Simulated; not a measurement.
`C[Si]1([SiH3])CC1` + `[SiH3]S` → `CS[SiH3]` + `[SiH3][SiH]1CC1`  (substitution at a C–Si bond)

Gas-phase electronic energies from the program, PBE0-D4/def2-TZVP geometries. CCSD(T)/CBS adds triple-zeta CCSD(T) − MP2 to the extrapolated MP2 energy (def2 sets, frozen cores). Functionals use def2-TZVPP. B3LYP here is the variant with VWN-RPA as its local correlation; programs differ in this.

```
             level  ΔE (kcal/mol)  difference from CCSD(T)/CBS
         r2SCAN-D4           12.9                          0.1
           PBE0-D4           12.7                         -0.1
          B3LYP-D4           12.4                         -0.4
           ωB97X-V           12.6                         -0.2
           ωB97M-V           13.2                          0.4
            B2PLYP           12.5                         -0.3
               PBE           11.9                         -0.9
              PBE0           12.4                         -0.4
             B3LYP           12.1                         -0.7
SCS-MP2/def2-TZVPP           12.7                         -0.1
   CCSD/def2-TZVPP           13.3                          0.5
CCSD(T)/def2-TZVPP           13.2                          0.4
    MP2/def2-QZVPP           13.2                          0.4
SCS-MP2/def2-QZVPP           12.5                         -0.3
      HF/CBS(def2)           12.2                         -0.6
     MP2/CBS(def2)           13.0                          0.2
       CCSD(T)/CBS           12.8                            0
```

Largest T1 diagnostic among the species: 0.012.

In def2-TZVPP, CCSD(T) changes the Hartree–Fock value by +1.0 kcal/mol (the triples alone add −0.1 kcal/mol) and MP2 changes it by +1.2 kcal/mol.

CCSD(T)/CBS has its own doubt, a few kJ/mol and more with outer-core shells, so smaller differences from it don't rank the levels.

Wall times of runs on species here (6 to 15 atoms): PBE0-D4/def2-TZVPP single point (4 runs), 1.2 to 4.7 s each; B3LYP-D4/def2-TZVPP single point (4 runs), 1.9 to 7.5 s each; wB97X-V/def2-TZVPP single point (4 runs), 3.5 to 13 s each; wB97M-V/def2-TZVPP single point (4 runs), 4.9 to 18 s each; MP2/def2-QZVPP single point (4 runs), 5.5 to 34 s each; CCSD(T)/def2-TZVPP single point (4 runs), 8 s to 9.4 min each. They ran on 2 to 4 threads of various AMD EPYC and Arm Neoverse processors (where recorded). Some hosts were shared, so the times are rough. The program was a development build.
